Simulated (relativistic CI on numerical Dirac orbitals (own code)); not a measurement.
## Sg LXXXIV: sensitivity of the levels to the model

Base calculation: Dirac-Coulomb-Breit CI, KLI orbitals optimised for each configuration, QED by a radiative potential, unscaled Slater integrals.

CI space (outside the closed core [Ne]): 3s2 3p6 3d5, 3s2 3p5 3d6, 3s2 3p4 3d7, 3s 3p6 3d6, 3p6 3d7, 3s 3p5 3d7, 3s2 3p6 3d4 4s, 3s2 3p6 3d4 4p, 3s2 3p4 3d6 4s, 3s2 3p5 3d5 4s, 3s2 3p6 3d4 4f, 3s2 3p6 3d3 4s2, 3s2 3p6 3d4 5s, 3p6 3d6 4s, 3p6 3d5 4s2. Levels of other configurations are missing.

Variants: (1) P86 correlation estimate; (2) only the first configuration. Shifts of the energy above 3s2 3p6 3d5 2D_5/2, in eV, for the lowest level and the first level of each name with at least 55 % of one term (blank where a level changes its place among those of its configuration and J or its character, or is not in the variant):

```
               Level     Base   Δ(1)   Δ(2)
  3s2 3p6 3d5 2D_5/2     0.00   0.00   0.00
  3s2 3p6 3d5 2D_3/2   440.40   0.00  +0.74
  3s2 3p6 3d5 4G_9/2   760.64   0.00  -1.94
 3s2 3p6 3d5 2I_13/2   761.70   0.00  -2.64
  3s2 3p6 3d5 4D_1/2   773.31   0.00  -1.01
  3s2 3p6 3d5 2G_7/2   784.83   0.00       
  3s2 3p6 3d5 4F_5/2   791.38   0.00  -0.54
  3s2 3p6 3d5 2P_3/2   841.35   0.00  +0.29
3s2 3p5 3d6 4H°_13/2  1259.66  +0.43       
3s2 3p5 3d6 4I°_15/2  1270.15  +0.43
```

At this charge energies of transitions that change n are usually good to better than 1 %, and those within a shell (Δn = 0) to a few per cent.

Ionisation energy from the two ground configurations alone: base 11709 eV. The NIST ASD value (theoretical) is 11710 eV.

LS names give the leading component of a level, which can be under half, so a name can repeat, a term be missing and a line seem to break the LS rules.

Timing: 3 timed runs behind this needed 0.04 to 1 s of wall time each, on one thread (processor not recorded).
